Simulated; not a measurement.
`C[SiH](F)BS` → `CBS` + `F[SiH]` at 400 K and 1 bar (silylene formation by 1,1-elimination).

Program: an electronic-structure code. Geometries: PBE0-D4/def2-TZVP. ΔE: electronic, gas phase. CBS: MP2 limit from def2 TZ/QZ plus the TZ coupled-cluster correction, frozen cores. This one scheme is used for every species. Each species was taken in one conformer, which may not be the lowest.

```tsv
species	CCSD(T)/CBS energy (Eh)	H − E (kJ/mol)	S (J/(mol·K))
`C[SiH](F)BS`	-853.19639	223.5	409.9
`CBS`	-463.66090	177.8	309.0
`F[SiH]`	-389.46371	36.4	250.8
```

H − E and S are ideal-gas, rigid-rotor, harmonic terms from PBE0-D4/def2-TZVP, for one conformer and one mirror image of each species. 1 Eh = 2625.50 kJ/mol, R = 8.31446 J/(mol·K).

Task: By hand: ΔE, ΔH, ΔS and ΔG.

Result: ΔE = (-463.66090) + (-389.46371) − (-853.19639) = 0.07178 Eh = 188.5 kJ/mol. Δ(H − E) = 177.8 + 36.4 − 223.5 = -9.3, so ΔH = 179.2 kJ/mol. ΔS = 309.0 + 250.8 − 409.9 = 149.9 J/(mol·K). ΔG = 179.2 − 400 × (149.9)/1000 = 119.2 kJ/mol.

Task: By hand: the equilibrium constant, and the temperature at which ΔG would vanish if ΔH and ΔS stayed fixed.

Result: log₁₀ K = −ΔG/(RT ln 10) = -15.6. ΔG = 0 at ΔH/ΔS = 1195 K.

The number of gas molecules changes by +1, which sets the sign of ΔS. A doubt of 5 kJ/mol in ΔE shifts log₁₀ K by 0.7 here. Other conformers and mirror images would add mixing entropy, several J/(mol·K) or more a flexible species. Modes under 60 cm⁻¹, often nearly free rotors, make the harmonic entropy too high. These are equilibria of isolated gas molecules and say nothing of rates. Largest T1 diagnostic: 0.015 (customary marks: 0.02 for closed shells, 0.045 for open ones).

Wall-clock times of runs on species here (3 to 11 atoms): PBE0-D4/def2-TZVP relaxation (3 runs), 3 to 21 s each; PBE0-D4/def2-TZVP vibrational analysis (3 runs), 3.7 s to 2.2 min each. They ran on 2 to 4 threads of Intel Xeon 6975P-C (where recorded). Some hosts were shared with other jobs. The program was a development build.
